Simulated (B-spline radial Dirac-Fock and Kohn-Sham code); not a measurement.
Z = 107 (bohrium), transition energy 72 keV. Level of theory: a Dirac-Hartree-Slater potential of the neutral atom with a Latter tail (no hole, which puts coefficients of high multipoles low close above an edge), finite nucleus with surface currents; an atomic code on a B-spline grid. The K shell is not open to conversion at this energy. Subshells that would emit electrons below 1 keV are left out.

Problem. A pure transition shows α(L) = 25300, L1/L2 = 12.3 and L1/L3 = 0.278. What is its multipolarity?
A. E3
B. E2
C. E4
D. E1
E. M4
F. M2
G. M1
H. M3

Solution. H. For comparison, α(L), L1/L2, L1/L3 are E1 0.318, 0.736, 0.898; E2 166, 0.0566, 0.0961; E3 4300, 0.0347, 0.0693; E4 54100, 0.0259, 0.0487; M1 44.5, 6.11, 366; M2 930, 11.9, 2.82; M4 495000, 11.2, 0.0791.

Values without a named source are computed, but for edge energies of neutral atoms, which are taken from tables.
